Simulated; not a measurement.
All-electron atom: the neptunium ion Np17+ in [Xe] 4f14 5d8 (the NIST ground configuration). Method: scalar-relativistic Kohn-Sham, LB94 model potential, spin-polarised, spherical densities, finite nucleus; open shells are filled with parallel spins first (spin-orbit coupling, left out, can overturn this in heavy ions); Fermi nuclear charge, rms radius 5.7436 fm; computed with a radial shooting solver on a logarithmic mesh with Libxc functionals.

Unscreened Slater integrals over Kohn-Sham orbitals (cm^-1). They are taken over the spin-up orbitals. Empty in this configuration: 6s.

integral    value
F0(5d,5d)  245010
F2(5d,5d)  130950
F4(5d,5d)   90068
F0(5d,5p)  258700
F2(5d,5p)  136750
G1(5d,5p)  171360
G3(5d,5p)  108800
F0(5d,5s)  269360
G2(5d,5s)  121800
F0(5d,6s)  190490
G2(5d,6s)   34271
F0(5p,5p)  275950
F2(5p,5p)  149060
F0(5p,5s)  289870
G1(5p,5s)  192170
F0(5p,6s)  195770
G1(5p,6s)   20929
F0(5s,5s)  307270
F0(5s,6s)  200030
G0(5s,6s)   13241
F0(6s,6s)  166670

Derived for the open shells (J is the average intra-shell exchange parameter used in DFT+U). 5d: Racah B = F2/49 - 5 F4/441 = 1651 cm^-1, C = 35 F4/441 = 7148 cm^-1, C/B = 4.33, F4/F2 = 0.688, J = (F2 + F4)/14 = 15790 cm^-1.

Timing: the run behind this needed 0.56 s (wall time) on one thread (processor not recorded).
